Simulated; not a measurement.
Values are calculated unless marked as measured or tabulated.
Cu3+, 26 electrons, occupied as [Ar] 3d8.

Code: a radial shooting solver on a logarithmic mesh with Libxc functionals. Model: scalar-relativistic Kohn-Sham, PBEsol, spin-polarised, spherical densities, point nucleus; open shells are filled with parallel spins first.

Energy parts (hartree):
part                       energy
total                 -1651.01880
kinetic                1675.53624
electron-nucleus      -3933.47031
Hartree                 671.79004
exchange-correlation    -64.87476

Orbitals (lengths in bohr, moments of r in powers of bohr; <r^-3> diverges for s and p1/2; r(max) is where P^2 peaks):
orbital  occ.  eigenvalue (hartree)   r(max)       <r^4>  <r^-3>     <r^2>
1s up       1             -326.6813  0.03413  0.00003446       -  0.003661
1s down     1             -326.6812  0.03413  0.00003446       -  0.003661
2s up       1             -40.76130   0.1968    0.007440       -   0.06542
2s down     1             -40.71284   0.1967    0.007416       -   0.06532
2p up       3             -35.42346   0.1583    0.005549   704.6   0.05239
2p down     3             -35.38689   0.1582    0.005525   705.7   0.05229
3s up       1              -5.93284   0.6118      0.5319       -    0.5740
3s down     1              -5.84282   0.6123      0.5373       -    0.5764
3p up       3              -4.36208   0.6165      0.7052   92.53    0.6375
3p down     3              -4.27361   0.6173      0.7172   91.78    0.6418
3d up       5              -1.83467   0.5856       1.957   9.165    0.9172
3d down     3              -1.74984   0.5889       2.127   8.994    0.9492
4s up       0              -1.27096    1.809       34.20       -     4.760
4s down     0              -1.24378    1.829       35.90       -     4.875
4p up       0              -0.95647    2.084       62.85   9.154     6.407
4p down     0              -0.93590    2.113       66.47   8.758     6.588

The highest occupied level is 3d down at -47.615 eV. Summed over all electrons, <r^2> = 12.87 bohr^2, which gives a Langevin (diamagnetic) susceptibility term of -10.2 x 10^-6 cm^3/mol. Spin moment in Bohr magnetons: 2. For comparison, the ionisation energy in NIST's Atomic Spectra Database is 57.38 eV (semi-empirical). In exact Kohn-Sham theory the highest level is minus the ionisation energy, but local and semilocal functionals leave it too shallow, through self-interaction and a potential that decays too fast; potentials with the right tail come closer. The density falls to 0.001 e/bohr^3 at r = 2.64 bohr.

Cost: the calculation behind this took 0.13 s of wall time on one thread (processor not recorded).
